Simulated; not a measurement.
Species: Sm4+. Configuration: [Xe] 4f3.5 5f0.5 (fractional occupations, a model configuration). Method: Dirac Kohn-Sham, exchange-only B88, spin-unpolarised, spherical densities, point nucleus; open shells fill j = l - 1/2 first; computed with a radial shooting solver on a logarithmic mesh with Libxc functionals.

Unscreened Slater integrals over Kohn-Sham orbitals (eV). Large and small components are both included. Empty in this configuration: 4f7/2.

integral,value
"F0(5f5/2,5f5/2)",6.9151
"F2(5f5/2,5f5/2)",3.6729
"F4(5f5/2,5f5/2)",2.4449
"F0(5f5/2,4f5/2)",9.1412
"F2(5f5/2,4f5/2)",1.3590
"F4(5f5/2,4f5/2)",0.55921
"G0(5f5/2,4f5/2)",0.49603
"G2(5f5/2,4f5/2)",0.51200
"G4(5f5/2,4f5/2)",0.37282
"F0(5f5/2,5p3/2)",8.6508
"F2(5f5/2,5p3/2)",2.5702
"G2(5f5/2,5p3/2)",1.1326
"G4(5f5/2,5p3/2)",0.78632
"F0(5f5/2,5p1/2)",8.6910
"G2(5f5/2,5p1/2)",0.94411
"F0(5f5/2,4f7/2)",9.1355
"F2(5f5/2,4f7/2)",1.3687
"F4(5f5/2,4f7/2)",0.56326
"G2(5f5/2,4f7/2)",0.51118
"G4(5f5/2,4f7/2)",0.37299
"G6(5f5/2,4f7/2)",0.28267
"F0(4f5/2,4f5/2)",30.444
"F2(4f5/2,4f5/2)",14.664
"F4(4f5/2,4f5/2)",9.2387
"F0(4f5/2,5p3/2)",19.282
"F2(4f5/2,5p3/2)",6.6984
"G2(4f5/2,5p3/2)",3.2007
"G4(4f5/2,5p3/2)",2.5592
"F0(4f5/2,5p1/2)",20.036
"G2(4f5/2,5p1/2)",3.6637
"F0(4f5/2,4f7/2)",30.317
"F2(4f5/2,4f7/2)",14.602
"F4(4f5/2,4f7/2)",9.1995
"G2(4f5/2,4f7/2)",14.572
"G4(4f5/2,4f7/2)",9.1814
"G6(4f5/2,4f7/2)",6.6163
"F0(5p3/2,5p3/2)",16.058
"F2(5p3/2,5p3/2)",8.7209
"F0(5p3/2,5p1/2)",16.425
"G2(5p3/2,5p1/2)",8.8417
"F0(5p3/2,4f7/2)",19.252
"F2(5p3/2,4f7/2)",6.7345
"G2(5p3/2,4f7/2)",3.2525
"G4(5p3/2,4f7/2)",2.5944
"F0(5p1/2,5p1/2)",16.829
"F0(5p1/2,4f7/2)",20.002
"G4(5p1/2,4f7/2)",2.9244
"F0(4f7/2,4f7/2)",30.191
"F2(4f7/2,4f7/2)",14.542
"F4(4f7/2,4f7/2)",9.1615
"F6(4f7/2,4f7/2)",6.6016

The run behind this took 0.15 s on one thread of Arm Neoverse V2. The host was shared with other jobs, which can slow a run.
